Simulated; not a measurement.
C₂H₂BFSe, SMILES `C#C[Se]BF`. The species carries charge 0 and has multiplicity 1.

Cartesian coordinates in Å:
```
C -0.596 0.195 2.086
C 0.070 0.448 1.118
Se 1.131 0.895 -0.300
B 0.367 -0.252 -1.667
F -0.640 -1.056 -1.422
H -1.192 -0.037 2.937
H 0.860 -0.192 -2.753
```

**Question.** List the harmonic frequencies (cm⁻¹, unscaled) at PBE0-D4/def2-TZVP. (Estimate.)

**Answer.** The calculation gave: 99, 181, 287, 333, 399, 577, 644, 644, 706, 802, 1079, 1341, 2173, 2649, 3477.

**Question.** Is this a minimum?

**Answer.** Yes, all 15 modes are real.

**Question.** Give the ideal-gas thermochemistry at 298.15 K and 1 bar (rigid rotor, harmonic oscillator; point group Cs, symmetry number 1).

**Answer.** Zero-point energy 92.1 kJ/mol; H(298) − E = 110.2 kJ/mol; entropy 331.1 J/(mol·K), of which translation 170.0, rotation 113.6, vibration 47.5; G(298) − E = 11.5 kJ/mol. Modes under 100 cm⁻¹ are hindered rotations or soft bends, so the harmonic entropy is rough.

**Question.** And at 400, 500, 600, 800 and 1000 K?

**Answer.** 
| T (K) | H − E (kJ/mol) | S (J/mol/K) | G − E (kJ/mol) |
| --- | --- | --- | --- |
| 400 | 120.0 | 359.3 | -23.7 |
| 500 | 130.7 | 383.0 | -60.9 |
| 600 | 142.1 | 403.9 | -100.2 |
| 800 | 166.6 | 439.0 | -184.6 |
| 1000 | 192.7 | 468.2 | -275.4 |

Wall-clock times of runs on this molecule (7 atoms): PBE0-D4/def2-TZVP relaxation, 41 s; PBE0-D4/def2-TZVP vibrational analysis, 2.8 min. They ran on 2 threads of Intel Xeon Platinum 8259CL. The hosts were shared with other jobs. The program was a development build.
